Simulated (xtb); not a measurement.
xtb input:

```bash
xtb mol.xyz --gfn 2 --ohess tight --chrg 0 --uhf 2
```
mol.xyz:
```
3

Sn    -0.03577795     0.02784203     1.09828391
Br     1.04028228     1.64067213    -0.52049610
Br    -0.97743943    -1.65760221    -0.56209872
```

**Question.** Predict the final energy.

**Answer.** -10.29983 Eh (GFN2-xTB).
